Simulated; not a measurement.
Reactions of `[CH3][GaH][SiH3]`.

Program: an electronic-structure code. Geometries: PBE0-D4/def2-TZVP. ΔE: electronic, gas phase. CCSD(T)/CBS adds triple-zeta CCSD(T) − MP2 to the extrapolated MP2 energy (def2 sets, frozen cores). This one scheme is used for every species, atoms too. Functionals use def2-TZVPP. Open shells (•) are unrestricted, without spin–orbit coupling. Spin–orbit coupling would lower the free atoms: a little for Cl. Bonds to Ga, Ge are less sure, by a few kJ/mol each and by 10 to 20 or more in all where they break to atoms, as the def2 sets lack core-valence functions. Scalar relativity is left out up to krypton. Each species was taken in one conformer, which may not be the lowest.

| reaction | CCSD(T)/CBS(def2) (kcal/mol) |
| --- | --- |
| `[CH3][GaH][SiH3]` + H–F → `[CH3][GaH][F]` + SiH₄ | -21.0 |
| `[CH3][GaH][SiH3]` + HCl → `[CH3][GaH][Cl]` + SiH₄ | ? |
| `[CH3][GaH][SiH3]` + Cl• → `[CH3][Ga][SiH3]`• + HCl | -23.2 |
| `[CH3][GaH][SiH3]` + NH₃ → `[NH2][GaH][SiH3]` + CH₄ | -17.6 |
| `[CH3][GaH][SiH3]` + `[NH2][AlH][OH]` → `[OH][AlH][NH][SiH3]` + `[CH3][GaH2]` | -7.9 |
| `[CH3][GaH][SiH3]` + `[OH][Ge][OH]` → `C[O][Ge][OH]` + `[SiH3][GaH2]` | ? |
| `[CH3][GaH][SiH3]` → `[CH2]` (triplet) + `[SiH3][GaH2]` | 113.1 |

Task: Fill in the missing values. (Best estimate.)

Result: The calculation gave: `[CH3][GaH][SiH3]` + HCl → `[CH3][GaH][Cl]` + SiH₄: -29.2 kcal/mol; `[CH3][GaH][SiH3]` + `[OH][Ge][OH]` → `C[O][Ge][OH]` + `[SiH3][GaH2]`: +20.6 kcal/mol.

Largest T1 diagnostic: 0.015, for `C[O][Ge][OH]`.

Wall-clock times of runs on species here (2 to 10 atoms): PBE0-D4/def2-TZVPP single point (17 runs), 0.15 to 4.9 s each; PBE0-D4/def2-TZVP vibrational analysis (16 runs), 1.2 s to 2.5 min each. They ran on 2 to 4 threads of various AMD EPYC, Arm Neoverse and Intel Xeon processors (where recorded). Some hosts were shared, and the program was a development build.
